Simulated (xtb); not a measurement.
ClK (SMILES [Cl][K]), singlet, geometry from GFN2-xTB (such geometries of metal compounds can be far from the true shape), atoms displaced at random by about 0.02 Å a coordinate.

xtb was given this input:
```
$ xtb mol.xyz --gfn 1 --opt --json

# file mol.xyz
2

K      0.00595926    -0.03441773    -1.19218961
Cl     0.03209355    -0.00629332     1.37321448
```

What does this run give for the HOMO-LUMO gap, total energy at the end of the optimisation?


* **HOMO-LUMO gap**: 5.36 eV
* **total energy at the end of the optimisation**: -4.6322 Eh
